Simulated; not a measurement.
The numbers below are computed, except where a source is named.
Cm77+, 19 electrons, occupied as [Ar] 3d1 (the NIST ground configuration).

Code: a radial shooting solver on a logarithmic mesh with Libxc functionals. Model: scalar-relativistic Kohn-Sham, LB94 model potential, spin-polarised, spherical densities, finite nucleus; open shells are filled with parallel spins first (spin-orbit coupling, left out, can overturn this in heavy ions); Fermi nuclear charge, rms radius 5.8153 fm.

Energy parts (eV):
part                   energy
kinetic             813009.00
electron-nucleus  -1516609.38
Hartree              60444.01
(The LB94 potential has no energy functional, so no total or exchange-correlation energy is given.)

Orbitals (lengths in bohr, moments of r in powers of bohr):
[
 {"orbital": "1s down", "occ.": "1", "eigenvalue (eV)": "-135859.9", "<r^4>": "1.547e-07"},
 {"orbital": "1s up", "occ.": "1", "eigenvalue (eV)": "-135859.7", "<r^4>": "1.547e-07"},
 {"orbital": "2s down", "occ.": "1", "eigenvalue (eV)": "-31191.12", "<r^4>": "0.00002001"},
 {"orbital": "2s up", "occ.": "1", "eigenvalue (eV)": "-31190.71", "<r^4>": "0.00002002"},
 {"orbital": "2p down", "occ.": "3", "eigenvalue (eV)": "-26745.32", "<r^4>": "0.00001873"},
 {"orbital": "2p up", "occ.": "3", "eigenvalue (eV)": "-26744.99", "<r^4>": "0.00001875"},
 {"orbital": "3s up", "occ.": "1", "eigenvalue (eV)": "-12166.80", "<r^4>": "0.0005866"},
 {"orbital": "3s down", "occ.": "1", "eigenvalue (eV)": "-12156.31", "<r^4>": "0.0005873"},
 {"orbital": "3p up", "occ.": "3", "eigenvalue (eV)": "-10904.47", "<r^4>": "0.0006729"},
 {"orbital": "3p down", "occ.": "3", "eigenvalue (eV)": "-10894.39", "<r^4>": "0.0006739"},
 {"orbital": "3d up", "occ.": "1", "eigenvalue (eV)": "-10052.28", "<r^4>": "0.0004658"},
 {"orbital": "3d down", "occ.": "0", "eigenvalue (eV)": "-10042.67", "<r^4>": "0.0004662"},
 {"orbital": "4s up", "occ.": "0", "eigenvalue (eV)": "-6384.065", "<r^4>": "0.006850"},
 {"orbital": "4s down", "occ.": "0", "eigenvalue (eV)": "-6380.232", "<r^4>": "0.006862"},
 {"orbital": "4p up", "occ.": "0", "eigenvalue (eV)": "-5881.838", "<r^4>": "0.008073"},
 {"orbital": "4p down", "occ.": "0", "eigenvalue (eV)": "-5878.249", "<r^4>": "0.008088"}
]

The highest occupied level is 3d up at -10052.3 eV. The spin density at the nucleus is 14.3 e/bohr^3 (1s 17.5, 2s -141.2, 3s 138.0). For comparison, the ionisation energy in NIST's Atomic Spectra Database is 10220 eV (theoretical). In exact Kohn-Sham theory the highest level is minus the ionisation energy, but local and semilocal functionals leave it too shallow, through self-interaction and a potential that decays too fast; potentials with the right tail come closer. The electron density at the nucleus is 9.611e+06 e/bohr^3 (large components only). Summed over all electrons, <r^2> = 0.2083 bohr^2, which gives a Langevin (diamagnetic) susceptibility term of -0.165 x 10^-6 cm^3/mol. The density falls to 0.001 e/bohr^3 at r = 0.45 bohr. Spin moment in Bohr magnetons: 1.

The calculation behind this took 0.13 s on one thread (processor not recorded).
